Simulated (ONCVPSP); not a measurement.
## Logarithmic derivatives: ytterbium, ONCV

```json
{
  "Element": "ytterbium (Yb)",
  "Generator": "ONCVPSP 4.0.1",
  "Type": "optimised norm-conserving Vanderbilt (ONCV)",
  "Functional": "PBE",
  "Relativity": "scalar-relativistic",
  "Frozen core": "[Kr] 4d10 4f13",
  "Valence charge": "11",
  "Reference configuration": "5s2 5p6 (charge +3)",
  "Partial waves": "5s: rc 2.05 bohr, ncon 5, nbas 10, qcut 7.5 1/bohr, 1 projector; 5p: rc 1.75 bohr, ncon 3, nbas 7, qcut 9.5 1/bohr, 3 projectors, debl 1 Ha; d scattering state at 0.17 Ha: rc 1.75 bohr, ncon 4, nbas 9, qcut 6.4 1/bohr, local",
  "Local potential": "the d channel",
  "Core correction": "Teter function fitted to the true core (icmod 2), fcfact 0.35"
}
```

In the p channel the program set the typed energies aside and used -2.098, 0.250, 1.250 Ha. In the d channel the program set the typed energies aside and used 0.050 Ha.

The phase is arctan(r·R′/R) of the radial function R(r), unwrapped; energies in Ha, scanned from -5 to 5 Ha. A pole is an energy at which the radial function vanishes at the test radius. The pseudo phase is shifted by a multiple of π to meet the all-electron one at the reference energy, and phase errors are pseudo minus all-electron; the curves can meet again beyond the range given. Levels narrower than the energy grid can be missing from the lists of poles.

| channel | radius (bohr) | reference energy (Ha) | poles, all-electron | poles, pseudo | unbroken range about the reference energy with phases within 0.05 rad | phase error 1 Ha above the reference energy (rad) |
| --- | --- | --- | --- | --- | --- | --- |
| s | 2.08 | -3.15 | -2.96, 2.96 | -2.96, 4.08 | below -1.5 | +0.014 |
| p | 1.78 | -2.10 | -1.09 | -1.09 | the whole range | -0.000 |
| d | 1.78 | 0.05 | 1.12 | 1.10 | below 3.0 | -0.003 |

Note: ghosts flagged at negative energy: s at -3550.3 eV; no localised positive-energy state flagged. A true bound ghost makes a file unfit for plane-wave use.

Phases in the d channel:

```csv
E (Ha),all-electron,pseudo
-4.96,1.303,1.300
-4.48,1.276,1.272
-4.00,1.241,1.236
-3.52,1.192,1.186
-3.04,1.119,1.110
-2.56,0.995,0.983
-2.08,0.754,0.733
-1.60,0.205,0.172
-1.12,-0.628,-0.646
-0.64,-1.111,-1.115
-0.16,-1.330,-1.330
0.32,-1.450,-1.450
0.80,-1.529,-1.530
1.28,-1.590,-1.594
1.76,-1.645,-1.653
2.24,-1.702,-1.717
2.72,-1.770,-1.802
3.20,-1.867,-1.942
3.68,-2.038,-2.253
4.16,-2.434,-3.129
4.64,-3.348,-4.019
```

Timing: the ONCVPSP run behind this took 3.7 s on one thread (processor not recorded).
